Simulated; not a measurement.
Results of a calculation; reference values are marked as such.
All-electron atom: Mn4+ in [Ne] 3s2 3p5.5 3d3 4p0.5 (fractional occupations, a model configuration).

Code: a radial shooting solver on a logarithmic mesh with Libxc functionals. Model: Dirac Kohn-Sham, BLYP, spin-unpolarised, spherical densities, finite nucleus; open shells fill j = l - 1/2 first; Fermi nuclear charge, rms radius 3.7057 fm.

Energy parts (eV):
| part | energy |
|---|---|
| total | -31382.289 |
| kinetic | 31791.459 |
| electron-nucleus | -73641.671 |
| Hartree | 11836.920 |
| exchange-correlation | -1368.997 |

Orbitals (lengths in bohr, moments of r in powers of bohr; <r^-3> diverges for s and p1/2):
| orbital | occ. | eigenvalue (eV) | <r^-3> |
|---|---|---|---|
| 1s1/2 | 2 | -6497.288 | - |
| 2s1/2 | 2 | -810.8032 | - |
| 2p1/2 | 2 | -704.2858 | - |
| 2p3/2 | 4 | -693.8402 | 409.6 |
| 3s1/2 | 2 | -147.4234 | - |
| 3p1/2 | 2 | -116.4597 | - |
| 3p3/2 | 3.5 | -115.0617 | 55.18 |
| 3d3/2 | 3 | -65.5301 | 5.672 |
| 3d5/2 | 0 | -65.3614 | 5.592 |
| 4p1/2 | 0.5 | -36.6396 | - |
| 4p3/2 | 0 | -36.4155 | 8.882 |

The highest occupied level is 4p1/2 at -36.640 eV. The configuration is held as typed, so some empty levels lie below it. Summed over all electrons, <r^2> = 13.34 bohr^2, which gives a Langevin (diamagnetic) susceptibility term of -10.6 x 10^-6 cm^3/mol.

Cost: the run behind this took 0.1 s on one thread (processor not recorded).
